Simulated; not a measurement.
Reactions of `C=CC(C)(C)C`.

Gas-phase electronic energies from the program, PBE0-D4/def2-TZVP geometries. CCSD(T)/CBS is the MP2 limit (def2-TZVPP, def2-QZVPP) plus CCSD(T) − MP2 in def2-TZVPP, frozen cores. This one scheme is used for every species. Functionals use def2-TZVPP. Triplets are unrestricted, without spin–orbit coupling. def2 core potentials past Kr. For Ge, Se, Sn outer-core shells are correlated without core-valence functions, which leaves a few kJ/mol of doubt a bond. Scalar relativity is left out up to krypton. One conformer a species, not always the lowest.

| reaction | ωB97X-V (eV) | HF/CBS(def2) (eV) | CCSD/CBS(def2) (eV) |
| --- | --- | --- | --- |
| `C=CC(C)(C)C` + `C[O][GeH2][SeH]` → `C[O][GeH]([CH3])[SeH]` + `C=CC(C)C` | -0.32 | -0.35 | -0.34 |
| `C=CC(C)(C)C` + `C[O][SnH]([F])[O]C` → `C[O][Sn]([F])([O]C)[C](C)(C)C` + ethylene | -0.13 | 0.00 | -0.21 |
| `C=CC(C)(C)C` + `CN[SiH2]Cl` → `C=CN(C)[SiH2]Cl` + `CC(C)C` | -0.02 | -0.02 | 0.03 |
| `C=CC(C)(C)C` → `C=CC(C)C` + `[CH2]` (triplet) | 4.69 | 2.97 | 4.47 |

Problem. Give the CCSD(T)/CBS values in the same order. (An estimate is asked.)

Solution. The calculation gave: -0.33, -0.24, 0.03, 4.61 eV.

Largest T1 diagnostic: 0.014, for `C[O][SnH]([F])[O]C`.

Wall times of runs on species here: PBE0-D4/def2-TZVP vibrational analysis (5 runs), 1.9 s to 2.5 min each. They ran on 2 to 4 threads of AMD EPYC 7R13 or Intel Xeon 6975P-C (where recorded), plus one NVIDIA H100 GPU for one of the runs. Some shared hosts and GPUs; development build.
